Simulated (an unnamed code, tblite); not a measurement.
Forces on CdMe(CN) (C₂H₃CdN) at its PBE-D4/def2-SVP geometry. The state is a singlet with charge 0.

In the def2 sets Cd takes a core potential; there is no spin–orbit coupling. The xTB rows come from tblite.

GFN1-xTB (tblite), largest force 3.35 eV/Å:

```xyz
7
positions Å, forces eV/Å
Cd   -0.320    0.339   -0.378    0.044   -0.050    0.053
C     0.801   -0.846    0.945    0.400   -0.418    0.471
H     0.309   -1.827    1.090    0.400    0.472    0.039
H     0.887   -0.340    1.926    0.058   -0.416   -0.455
H     1.817   -1.012    0.538   -0.496   -0.016    0.371
C    -1.432    1.513   -1.690   -1.793    1.881   -2.108
N    -2.062    2.173   -2.431    1.387   -1.452    1.629
```

GFN2-xTB (tblite), largest force 3.64 eV/Å:

```
Cd 0.087 -0.096 0.104
C 0.353 -0.371 0.416
H 0.393 0.453 0.044
H 0.061 -0.408 -0.435
H -0.475 -0.021 0.365
C -1.951 2.047 -2.295
N 1.531 -1.604 1.800
```

r2SCAN-D4/def2-TZVP (unnamed code), largest force 1.90 eV/Å:

```
Cd 0.014 -0.022 0.019
C 0.208 -0.212 0.242
H 0.235 0.487 -0.078
H -0.044 -0.245 -0.483
H -0.500 0.084 0.196
C -0.934 0.975 -1.096
N 1.022 -1.068 1.200
```

Wall time with 7 atoms in the input: r2SCAN-D4/def2-TZVP single point in the unnamed code, 2.5 s on 4 threads, on Arm Neoverse V2. Time covers all that its run computed. The hosts were shared, so the times are rough. The unnamed code was a development build.
